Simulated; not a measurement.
Ionisation ladder of neodymium, from Nd to Nd21+. Each ion is in the ground configuration listed by NIST, and IE = E(next ion) - E(this ion). All-electron calculation, Dirac Kohn-Sham, relativistic LDA (MacDonald-Vosko exchange, VWN5 correlation), spin-unpolarised, spherical densities, finite nucleus; open shells fill j = l - 1/2 first; Fermi nuclear charge, rms radius 4.9123 fm. Program: a radial shooting solver on a logarithmic mesh with Libxc functionals.

species          configuration  E (hartree)  IE, Delta-SCF (eV)  -e(HOMO) (eV)   HOMO  <r> HOMO (bohr)  IE, NIST (eV)       kind  error (eV)
Nd                [Xe] 4f4 6s2   -9607.1540               5.971          2.143  4f5/2             1.12          5.525       exp.      +0.446
Nd+               [Xe] 4f4 6s1   -9606.9346              10.952          8.123  4f5/2             1.10          10.78  semi-emp.      +0.169
Nd2+                  [Xe] 4f4   -9606.5321              22.981         15.066  4f5/2             1.07          22.09  semi-emp.      +0.891
Nd3+                  [Xe] 4f3   -9605.6875              40.770         31.423  4f5/2            0.965          40.60  semi-emp.      +0.170
Nd4+                  [Xe] 4f2   -9604.1892              68.265         50.519  4f5/2            0.895              -                      -
Nd5+     [Kr] 4d10 4f2 5s2 5p5   -9601.6806              82.090         65.882  4f5/2            0.877             84     theory      -1.910
Nd6+     [Kr] 4d10 4f2 5s2 5p4   -9598.6638              96.381         81.949  4f5/2            0.861             99     theory      -2.619
Nd7+     [Kr] 4d10 4f2 5s2 5p3   -9595.1219              111.09         98.675  4f5/2            0.845            114     theory        -2.9
Nd8+     [Kr] 4d10 4f2 5s2 5p2   -9591.0394              131.22         116.02  4f5/2            0.831            136     theory        -4.8
Nd9+     [Kr] 4d10 4f2 5s2 5p1   -9586.2172              147.16         134.40  4f5/2            0.816            152     theory        -4.8
Nd10+        [Kr] 4d10 4f2 5s2   -9580.8091              166.61         153.34  4f5/2            0.802            168     theory        -1.4
Nd11+        [Kr] 4d10 4f1 5s2   -9574.6863              194.20         180.15  4f5/2            0.769            195     theory        -0.8
Nd12+            [Kr] 4d10 5s2   -9567.5495              226.39         217.29  5s1/2             1.22            221     theory        +5.4
Nd13+            [Kr] 4d10 5s1   -9559.2298              244.53         235.50  5s1/2             1.20          243.0  semi-emp.        +1.5
Nd14+                [Kr] 4d10   -9550.2435              389.61         373.39  4d5/2            0.668            389     theory        +0.6
Nd15+                 [Kr] 4d9   -9535.9256              422.52         405.95  4d5/2            0.659            420     theory        +2.5
Nd16+                 [Kr] 4d8   -9520.3984              456.12         439.20  4d5/2            0.650            453     theory        +3.1
Nd17+                 [Kr] 4d7   -9503.6362              490.41         473.15  4d5/2            0.641            489     theory        +1.4
Nd18+                 [Kr] 4d6   -9485.6140              525.36         507.78  4d5/2            0.633            522     theory        +3.4
Nd19+                 [Kr] 4d5   -9466.3073              560.97         543.06  4d5/2            0.625            562     theory        -1.0
Nd20+                 [Kr] 4d4   -9445.6920              602.83         584.44  4d3/2            0.611            602     theory        +0.8
Nd21+                 [Kr] 4d3   -9423.5384              640.04         621.33  4d3/2            0.603            638     theory        +2.0

Reference values: NIST Atomic Spectra Database (exp. = measured, semi-emp. = semi-empirical, theory = theoretical value adopted there). Errors are taken from the NIST values before rounding. The ionisation energy per charge of the ion left behind rises most, in proportion, at Nd14+ ([Kr] 4d10), from 17.466 to 25.974 eV. Against the entries that are not theoretical the mean signed error is +2.9 % and the largest +8.1 %. Spin polarisation and multiplet splitting are left out, so open shells lie too high by an amount that depends on their filling.

Beside tabulated values, note that spin-unpolarised runs miss the spin-polarisation part of the exchange energy of open shells. No tabulated value is given for the 4+ ions of Nd, Pm and Eu to Yb, where it belongs to another shell than the one emptied here.

Run times: 23 timed runs behind this needed 0.09 to 4.3 s of wall time each (median 0.13 s), on one thread (processor not recorded).
